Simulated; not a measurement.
Reactions of CH$_{7}$BOSSi (`CB(S)O[SiH3]`).

Isolated molecules relaxed with PBE0-D4/def2-TZVP; ΔE leaves out vibrations. CCSD(T)/CBS adds triple-zeta CCSD(T) − MP2 to the extrapolated MP2 energy (def2 sets, frozen cores). This one scheme is used for every species. Functionals use def2-TZVPP. No spin–orbit coupling; open shells (•) take unrestricted orbitals. Elements past krypton have def2 core potentials. For In, Se outer-core shells are correlated without core-valence functions, which leaves a few kJ/mol of doubt a bond. Scalar relativity is left out up to krypton. One conformer a species, not always the lowest.

| reaction | PBE-D4 (kcal/mol) | ωB97X-V (kcal/mol) | B2PLYP (kcal/mol) | r2SCAN-D4 (kcal/mol) |
| --- | --- | --- | --- | --- |
| `CB(S)O[SiH3]` + `Cl[SiH2][SeH]` → `C[Se][SiH2]Cl` + `[SiH3]OBS` | 10.9 | 11.6 | 11.0 | 12.1 |
| `CB(S)O[SiH3]` + `[CH3][In]([OH])[F]` → `[CH3][In]([F])[O][SiH3]` + `CB(O)S` | -4.0 | -5.4 | -5.1 | -5.1 |
| `CB(S)O[SiH3]` + `[OH][In]([OH])[SH]` → `[OH][In]([SH])[O][SiH3]` + `CB(O)S` | -4.0 | -4.8 | -4.5 | -4.7 |
| `CB(S)O[SiH3]` + `CC(=O)CC(C)=O` → `CC(=O)C(C)C(C)=O` + `[SiH3]OBS` | 11.8 | 10.9 | 11.7 | 12.1 |
| `CB(S)O[SiH3]` → `C[B]O[SiH3]`• + `[SH]`• | 107.4 | 107.9 | 103.6 | 104.2 |
| `CB(S)O[SiH3]` + `O[CH2][ZnH]` → `[SiH3]O[CH2][ZnH]` + `CB(O)S` | -2.3 | -3.1 | -2.9 | -2.6 |
| `CB(S)O[SiH3]` + `[BH2][AlH][CH2][SiH3]` → `CB(S)C[SiH3]` + `[BH2][AlH][O][SiH3]` | -9.2 | -11.2 | -11.6 | -10.5 |
| `CB(S)O[SiH3]` + `O[Si]O[SiH3]` → `CB(O[SiH3])O[SiH3]` + `O[Si]S` | 0.9 | 2.4 | 2.7 | 1.4 |
| `CB(S)O[SiH3]` + `NC=O` → `CB(N)S` + `O=CO[SiH3]` | 6.1 | 5.4 | 6.1 | 6.5 |
| `CB(S)O[SiH3]` + `CCB(O)S` → `CCB(S)O[SiH3]` + `CB(O)S` | -0.1 | -0.4 | -0.1 | -0.2 |

Task: Give the CCSD(T)/CBS values in the same order. (An estimate is asked.)

Result: The calculation gave: 11.3, -5.3, -5.0, 10.7, 108.2, -2.6, -11.5, 2.4, 5.3, -0.3 kcal/mol.

Largest T1 diagnostic: 0.016, for `[OH][In]([OH])[SH]`.

Wall-clock times of runs on species here (2 to 18 atoms): PBE-D4/def2-TZVPP single point (26 runs), 0.35 to 12 s each on 2 to 8 threads, plus one NVIDIA H100 GPU for 3 of the runs; PBE0-D4/def2-TZVP vibrational analysis (22 runs), 3.9 s to 3.7 min each on 2 to 8 threads, plus one NVIDIA H100 GPU for one of the runs. They ran on various AMD EPYC, Arm Neoverse and Intel Xeon processors (where recorded). Some hosts and some GPUs were shared, and the program was a development build.
